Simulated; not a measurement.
Steps of a relaxation of `C=C1[SiH2][SiH2]S1` with RKS PBE0-D4/def2-TZVP.

```sh
$ dft run in.yaml --threads 4 --pin off --events-out ev --progress --plain --max-ram 10444MiB
```

```yaml
crystal:
  periodic: [false, false, false]
  atoms:
    - {symbol: C, position_ang: [-0.855882, 1.993186, 0.507366]}
    - {symbol: C, position_ang: [-0.428230, 0.803393, 0.038406]}
    - {symbol: Si, position_ang: [0.290579, -0.708628, 0.942700]}
    - {symbol: Si, position_ang: [0.710016, -1.455369, -1.241168]}
    - {symbol: S, position_ang: [-0.446504, 0.353050, -1.715123]}
    - {symbol: H, position_ang: [-0.831308, 2.203857, 1.588694]}
    - {symbol: H, position_ang: [-1.239738, 2.789179, -0.152893]}
    - {symbol: H, position_ang: [-0.750056, -1.501262, 1.689919]}
    - {symbol: H, position_ang: [1.435103, -0.415266, 1.876889]}
    - {symbol: H, position_ang: [2.121519, -1.406718, -1.762925]}
    - {symbol: H, position_ang: [0.059799, -2.712422, -1.751164]}
basis:
  gaussian: {orbitals: def2-TZVP}
hamiltonian: {xc: pbe0, dispersion: d4}
relax: {f_tol: 0.005, max_steps: 150}
```

Positions (Å) and forces (eV/Å) along the path, 12 of 15 steps:

```xyz
11
step=1 energy=-28750.8645 eV
C    -0.856    1.993    0.507    0.173   -0.466   -0.223
C    -0.428    0.803    0.038   -0.236    0.580    0.172
Si    0.291   -0.709    0.943   -0.081    0.090   -0.058
Si    0.710   -1.455   -1.241   -0.077    0.142   -0.095
S    -0.447    0.353   -1.715    0.249   -0.237    0.601
H    -0.831    2.204    1.589   -0.009   -0.116   -0.580
H    -1.240    2.789   -0.153    0.204   -0.428    0.354
H    -0.750   -1.501    1.690    0.213    0.191   -0.159
H     1.435   -0.415    1.877   -0.252   -0.042   -0.203
H     2.122   -1.407   -1.763   -0.315    0.002    0.092
H     0.060   -2.712   -1.751    0.133    0.284    0.098
11
step=2 energy=-28750.9147 eV
C    -0.847    1.975    0.502    0.011   -0.092   -0.038
C    -0.430    0.794    0.046    0.012    0.056   -0.067
Si    0.287   -0.709    0.940   -0.049    0.091    0.003
Si    0.709   -1.446   -1.228   -0.043    0.053   -0.112
S    -0.434    0.344   -1.695    0.047   -0.041    0.273
H    -0.822    2.189    1.570   -0.013   -0.022   -0.152
H    -1.226    2.758   -0.154    0.062   -0.103    0.098
H    -0.748   -1.483    1.684    0.055    0.031   -0.043
H     1.418   -0.407    1.865   -0.057   -0.014   -0.044
H     2.100   -1.389   -1.763   -0.067   -0.014    0.045
H     0.059   -2.683   -1.745    0.041    0.054    0.036
11
step=3 energy=-28750.9182 eV
C    -0.848    1.969    0.502    0.048    0.047    0.003
C    -0.417    0.798    0.047   -0.060   -0.107   -0.064
Si    0.291   -0.703    0.935    0.003    0.000   -0.010
Si    0.701   -1.441   -1.233    0.025   -0.006    0.029
S    -0.441    0.342   -1.684    0.024    0.035    0.040
H    -0.834    2.180    1.565    0.012    0.018    0.016
H    -1.214    2.753   -0.153   -0.042    0.007   -0.007
H    -0.741   -1.480    1.672   -0.015    0.004    0.011
H     1.416   -0.404    1.861    0.010   -0.004    0.009
H     2.093   -1.391   -1.752    0.007    0.008   -0.020
H     0.060   -2.680   -1.739   -0.012   -0.001   -0.008
11
step=5 energy=-28750.9193 eV
C    -0.846    1.969    0.501    0.010    0.003    0.002
C    -0.425    0.793    0.047    0.003   -0.005   -0.019
Si    0.288   -0.705    0.937   -0.002    0.004    0.003
Si    0.705   -1.441   -1.231    0.003   -0.004   -0.002
S    -0.437    0.342   -1.683   -0.005    0.003    0.015
H    -0.822    2.186    1.563   -0.006    0.002   -0.002
H    -1.222    2.750   -0.154   -0.001   -0.003    0.004
H    -0.745   -1.480    1.676    0.000   -0.002   -0.001
H     1.414   -0.407    1.863   -0.001    0.000    0.001
H     2.095   -1.387   -1.757   -0.001    0.001   -0.001
H     0.060   -2.678   -1.741    0.001   -0.001    0.000
11
step=7 energy=-28750.9193 eV
C    -0.843    1.970    0.500   -0.001    0.000    0.001
C    -0.424    0.793    0.047    0.000   -0.005   -0.003
Si    0.288   -0.705    0.938    0.001    0.003    0.001
Si    0.705   -1.441   -1.231    0.001   -0.001   -0.001
S    -0.441    0.340   -1.682   -0.002    0.003    0.002
H    -0.820    2.187    1.563    0.002    0.002   -0.001
H    -1.221    2.750   -0.154    0.001   -0.001    0.001
H    -0.746   -1.481    1.673   -0.001   -0.001   -0.001
H     1.412   -0.406    1.865   -0.001    0.000    0.001
H     2.094   -1.385   -1.758    0.000    0.001    0.000
H     0.062   -2.679   -1.741    0.001   -0.001    0.001
11
step=8 energy=-28750.9194 eV
C    -0.841    1.971    0.500   -0.002    0.002   -0.005
C    -0.426    0.792    0.046    0.002   -0.003    0.016
Si    0.287   -0.705    0.937    0.002    0.000   -0.003
Si    0.706   -1.441   -1.231    0.001    0.004    0.005
S    -0.449    0.335   -1.680   -0.004    0.001   -0.012
H    -0.814    2.189    1.562    0.002   -0.002   -0.001
H    -1.220    2.751   -0.153    0.002   -0.002   -0.001
H    -0.749   -1.482    1.670   -0.001    0.000    0.001
H     1.409   -0.407    1.868   -0.001    0.000    0.001
H     2.094   -1.379   -1.760   -0.001    0.001    0.000
H     0.067   -2.682   -1.739    0.000    0.001   -0.001
11
step=9 energy=-28750.9194 eV
C    -0.837    1.971    0.499   -0.003    0.004   -0.008
C    -0.427    0.791    0.046    0.003    0.000    0.030
Si    0.286   -0.705    0.938    0.002   -0.001   -0.004
Si    0.706   -1.441   -1.230   -0.003    0.008   -0.002
S    -0.460    0.328   -1.678   -0.004    0.000   -0.017
H    -0.803    2.193    1.561    0.002   -0.005   -0.001
H    -1.218    2.751   -0.154    0.003   -0.002   -0.004
H    -0.752   -1.485    1.665    0.000   -0.001    0.001
H     1.403   -0.407    1.874    0.000   -0.001    0.001
H     2.093   -1.369   -1.762    0.000    0.000    0.002
H     0.074   -2.685   -1.739    0.001   -0.001    0.003
11
step=10 energy=-28750.9194 eV
C    -0.831    1.973    0.498   -0.001    0.006   -0.012
C    -0.430    0.789    0.046    0.000    0.006    0.040
Si    0.283   -0.706    0.939    0.002   -0.006   -0.009
Si    0.707   -1.439   -1.229   -0.004    0.008    0.001
S    -0.480    0.318   -1.676    0.001   -0.005   -0.015
H    -0.787    2.199    1.558    0.002   -0.010   -0.004
H    -1.213    2.752   -0.154    0.002   -0.002   -0.005
H    -0.758   -1.490    1.658    0.001    0.000    0.001
H     1.396   -0.409    1.881   -0.001    0.000    0.000
H     2.092   -1.354   -1.763   -0.003    0.001    0.001
H     0.087   -2.690   -1.737    0.002    0.001    0.002
11
step=12 energy=-28750.9196 eV
C    -0.821    1.976    0.496    0.002   -0.003   -0.004
C    -0.437    0.784    0.049   -0.003    0.014    0.014
Si    0.279   -0.710    0.941   -0.001   -0.007   -0.004
Si    0.706   -1.436   -1.228   -0.004    0.006   -0.007
S    -0.512    0.301   -1.670    0.010   -0.009    0.012
H    -0.763    2.211    1.554    0.000   -0.008   -0.013
H    -1.202    2.754   -0.160    0.001   -0.001   -0.002
H    -0.765   -1.500    1.649    0.003    0.003   -0.001
H     1.384   -0.413    1.892   -0.002    0.000   -0.001
H     2.089   -1.326   -1.765   -0.010    0.001    0.002
H     0.107   -2.698   -1.736    0.004    0.007    0.003
11
step=13 energy=-28750.9196 eV
C    -0.819    1.977    0.495    0.005   -0.006    0.004
C    -0.438    0.784    0.051   -0.005    0.006   -0.006
Si    0.278   -0.712    0.941    0.002    0.000    0.004
Si    0.706   -1.435   -1.228   -0.002    0.001   -0.007
S    -0.517    0.298   -1.667    0.005   -0.005    0.010
H    -0.760    2.213    1.552    0.000   -0.001   -0.009
H    -1.198    2.754   -0.163   -0.001   -0.001    0.002
H    -0.766   -1.503    1.648    0.001    0.001   -0.003
H     1.382   -0.415    1.893   -0.001   -0.001    0.000
H     2.088   -1.320   -1.766   -0.006   -0.001    0.004
H     0.110   -2.698   -1.736    0.003    0.005    0.001
11
step=14 energy=-28750.9196 eV
C    -0.817    1.978    0.494   -0.001   -0.006    0.005
C    -0.439    0.783    0.052   -0.002    0.004   -0.006
Si    0.278   -0.712    0.942   -0.001   -0.001    0.003
Si    0.705   -1.435   -1.228    0.004    0.002   -0.003
S    -0.522    0.295   -1.666    0.001   -0.003    0.004
H    -0.756    2.215    1.551    0.000    0.001   -0.004
H    -1.198    2.753   -0.164    0.002    0.001    0.001
H    -0.766   -1.505    1.645    0.000    0.002    0.000
H     1.380   -0.415    1.896    0.000   -0.001   -0.001
H     2.087   -1.315   -1.766   -0.003   -0.001    0.000
H     0.113   -2.699   -1.736    0.000    0.003    0.002
11
step=15 energy=-28750.9196 eV
C    -0.816    1.978    0.494    0.002   -0.001    0.001
C    -0.439    0.783    0.052   -0.001    0.003    0.000
Si    0.277   -0.712    0.942    0.000    0.000    0.000
Si    0.706   -1.434   -1.228    0.000   -0.002    0.000
S    -0.526    0.293   -1.665    0.000    0.000   -0.001
H    -0.752    2.216    1.550   -0.001    0.000   -0.001
H    -1.197    2.753   -0.164    0.000    0.001    0.000
H    -0.768   -1.504    1.644    0.000    0.000    0.000
H     1.379   -0.417    1.897    0.000    0.000    0.000
H     2.086   -1.313   -1.767   -0.001    0.001    0.000
H     0.115   -2.699   -1.735    0.001    0.000    0.000
```

It took 66 s on 4 threads of an Arm Neoverse V1 on a shared host, with 0.63 GiB of host memory at the peak.
